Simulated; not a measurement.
Fr+, 86 electrons, occupied as [Xe] 4f14 5d9 6s2 6p6 7p1 (not the ground configuration). Method: scalar-relativistic Kohn-Sham, Wu-Cohen GGA, spin-polarised, spherical densities, point nucleus; open shells are filled with parallel spins first (spin-orbit coupling, left out, can overturn this in heavy ions); computed with a radial shooting solver on a logarithmic mesh with Libxc functionals.

X-ray form factor f0, the Fourier transform of the density (f0(0) = 86):

| sin(theta)/lambda (1/angstrom) | f0 (electrons) |
|---|---|
| 0.05 | 84.445 |
| 0.1 | 81.051 |
| 0.15 | 77.054 |
| 0.2 | 72.785 |
| 0.25 | 68.597 |
| 0.3 | 64.747 |
| 0.4 | 58.099 |
| 0.5 | 52.402 |
| 0.6 | 47.360 |
| 0.8 | 39.089 |
| 1 | 32.823 |
| 1.25 | 26.744 |
| 1.5 | 22.058 |
| 2 | 16.295 |

Timing: the run behind this took 0.37 s of wall time on one thread (processor not recorded).
